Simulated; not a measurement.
The numbers below are computed, except where a source is named.
Ionisation ladder of iodine, from I39+ to I42+. Each ion is in the ground configuration listed by NIST, and IE = E(next ion) - E(this ion). Level of theory: scalar-relativistic Kohn-Sham, PBE, spin-unpolarised, spherical densities, finite nucleus; Fermi nuclear charge, rms radius 4.75 fm (a radial shooting solver on a logarithmic mesh with Libxc functionals).

species  configuration  E (hartree)  IE, Delta-SCF (eV)  IE, NIST (eV)       kind  error (eV)
I39+      [Ne] 3s2 3p2  -5784.44625              2791.3           2836     theory       -44.7
I40+      [Ne] 3s2 3p1  -5681.86709              2875.4           2926     theory       -50.6
I41+          [Ne] 3s2  -5576.19711              3109.9           3096     theory       +13.9
I42+          [Ne] 3s1  -5461.90958              3190.5         3185.5  semi-emp.        +5.0

Reference values: NIST Atomic Spectra Database (exp. = measured, semi-emp. = semi-empirical, theory = theoretical value adopted there). The ionisation energy per charge of the ion left behind rises most, in proportion, at I41+ ([Ne] 3s2), from 70.132 to 74.046 eV. Spin polarisation and multiplet splitting are left out, so open shells lie too high by an amount that depends on their filling. Spin-orbit splitting is averaged out at the scalar-relativistic level.

Beside tabulated values, note that spin-unpolarised runs miss the spin-polarisation part of the exchange energy of open shells.

Run times: 5 timed runs behind this needed 0.05 to 3.4 s of wall time each (median 0.05 s), on one thread (processor not recorded).
